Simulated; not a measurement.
Neutral roentgenium, configuration [Rn] 5f14 6d8 7s1 7p2 (a chosen configuration; the ground configuration is not known). Method: scalar-relativistic Kohn-Sham, PBE, spin-polarised, spherical densities, point nucleus; open shells are filled with parallel spins first (spin-orbit coupling, left out, can overturn this in heavy ions); computed with a radial shooting solver on a logarithmic mesh with Libxc functionals.

Normalised radial functions P(r) = r R(r), r in bohr:

r	6p down	7s down
0.0004509	0.0017	0.0374
0.000626	0.0029	0.0440
0.000862	0.0047	0.0510
0.001197	0.0077	0.0584
0.001648	0.0124	0.0650
0.002288	0.0202	0.0700
0.00315	0.0321	0.0712
0.004373	0.0510	0.0660
0.006071	0.0789	0.0509
0.008361	0.1167	0.0236
0.01161	0.1646	-0.0171
0.01598	0.2108	-0.0627
0.02219	0.2334	-0.0969
0.03056	0.1925	-0.0899
0.04242	0.0497	-0.0194
0.05888	-0.1704	0.0902
0.08109	-0.3130	0.1381
0.1126	-0.1681	0.0262
0.155	0.2347	-0.1577
0.2152	0.4183	-0.1342
0.2963	-0.0389	0.1473
0.4114	-0.5956	0.2342
0.5711	-0.2521	-0.1405
0.7865	0.6804	-0.3890
1.092	1.1126	-0.0342
1.503	0.7840	0.5365
2.087	0.2984	0.7616
2.874	0.0638	0.5745
3.99	0.0063	0.2687
5.539	0.0002	0.0736
7.628	0.0000	0.0112
10.59	0.0000	0.0007

6p down: eigenvalue -62.988 eV, 4 radial nodes at r = 0.0459, 0.130, 0.291, 0.625 bohr, <r> = 1.19 bohr, 90 % of the charge inside 1.69 bohr. 7s down (empty): eigenvalue -11.520 eV, 6 radial nodes at r = 0.0102, 0.0451, 0.118, 0.254, 0.516, 1.11 bohr, <r> = 2.38 bohr, 90 % of the charge inside 3.48 bohr.

Timing: the calculation behind this needed 0.62 s of wall time on one thread of Intel Xeon Platinum 8259CL. The host was shared with other jobs.
